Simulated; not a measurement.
Question: Am+, configuration [Rn] 5f7.5 6d0.5 (fractional occupations, a model configuration). All-electron calculation, Dirac Kohn-Sham, PBE, spin-unpolarised, spherical densities, point nucleus; open shells fill j = l - 1/2 first. Program: a radial shooting solver on a logarithmic mesh with Libxc functionals. Some entries of the table are withheld. Estimate them.

| orbital | occ. | eigenvalue (Ry) | <r^2> (bohr^2) | r(max) (bohr) |
|---|---|---|---|---|
| 1s1/2 | 2 | -9212.273 | 0.0002382 | 0.007638 |
| 2s1/2 | 2 | -1741.645 | 0.003492 | 0.04615 |
| 2p1/2 | 2 | (1) | 0.002391 | 0.03265 |
| 2p3/2 | 4 | (2) | 0.003553 | 0.04199 |
| 3s1/2 | 2 | -444.1868 | 0.02262 | 0.1305 |
| 3p1/2 | 2 | -416.5019 | 0.02027 | 0.1206 |
| 3p3/2 | 4 | -339.6549 | 0.02636 | 0.1391 |
| 3d3/2 | 4 | -296.6388 | 0.01969 | 0.1067 |
| 3d5/2 | 6 | -281.3509 | 0.02130 | 0.1115 |
| 4s1/2 | 2 | -115.3514 | 0.1042 | 0.2900 |
| 4p1/2 | 2 | -102.7830 | 0.1036 | 0.2858 |
| 4p3/2 | 4 | -82.42379 | 0.1304 | 0.3212 |
| 4d3/2 | 4 | -62.66651 | 0.1287 | 0.3084 |
| 4d5/2 | 6 | -58.96649 | 0.1370 | 0.3185 |
| 4f5/2 | 6 | -32.96193 | 0.1282 | 0.2688 |
| 4f7/2 | 8 | -31.97125 | 0.1322 | 0.2732 |
| 5s1/2 | 2 | -26.01585 | 0.4392 | 0.5976 |
| 5p1/2 | 2 | -21.02815 | 0.4742 | 0.6131 |
| 5p3/2 | 4 | -16.02995 | 0.5976 | 0.6856 |
| 5d3/2 | 4 | -8.77544 | 0.7460 | 0.7349 |
| 5d5/2 | 6 | -8.03369 | 0.7990 | 0.7583 |
| 6s1/2 | 2 | -3.97276 | 2.184 | 1.271 |
| 6p1/2 | 2 | -2.54964 | 2.791 | (3) |
| 6p3/2 | 4 | -1.79512 | 3.856 | (4) |
| 5f5/2 | 6 | -0.47402 | 2.516 | 0.9542 |
| 6d3/2 | 0.5 | -0.42566 | 12.30 | 2.371 |
| 5f7/2 | 1.5 | -0.39382 | 2.877 | 0.9753 |
| 6d5/2 | 0 | -0.39233 | 14.01 | 2.530 |

Answer: 
(1) 2p1/2 eigenvalue (Ry): -1680.460
(2) 2p3/2 eigenvalue (Ry): -1349.783
(3) 6p1/2 r(max) (bohr): 1.389
(4) 6p3/2 r(max) (bohr): 1.603

The run behind this needed 0.33 s of wall time on one thread (processor not recorded).
